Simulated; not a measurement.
The numbers below are computed, except where a source is named.
Isoelectronic series with 41 electrons, each ion in its NIST ground configuration. Code: a radial shooting solver on a logarithmic mesh with Libxc functionals. Model: Dirac Kohn-Sham, PBE, spin-unpolarised, spherical densities, finite nucleus; open shells are shared between the two j in proportion to 2j + 1; Fermi nuclear charge, rms radius of each element as measured or else 0.836 A^(1/3) + 0.57 fm. Total energies (hartree) and orbital eigenvalues (hartree):

\begin{tabular}{lrrrr}
ion & configuration & E (hartree) & 4d5/2 & 4d3/2 \\ \hline
Nb & [Kr] 4d4 5s1 & -3820.06212 & -0.10952 & -0.11520 \\
In8+ & [Kr] 4d5 & -5863.84186 & -5.28969 & -5.33428 \\
La16+ & [Kr] 4d5 & -8403.4775 & -15.17938 & -15.31772 \\
Tb24+ & [Kr] 4d5 & -11463.2509 & -29.24163 & -29.56067 \\
Ta32+ & [Kr] 4d5 & -15077.3633 & -47.39450 & -48.02221 \\
Tl40+ & [Kr] 4d5 & -19292.1949 & -69.61830 & -70.73281 \\
Ac48+ & [Kr] 4d5 & -24170.3849 & -95.91604 & -97.75559 \\
Bk56+ & [Kr] 4d5 & -29799.5128 & -126.3014 & -129.1753 \\
Db64+ & [Kr] 4d5 & -36304.8139 & -160.7930 & -165.0936 \\
\end{tabular}

Timing: 9 timed runs behind this took 0.07 to 0.09 s of wall time each (median 0.07 s), on one thread (processor not recorded).
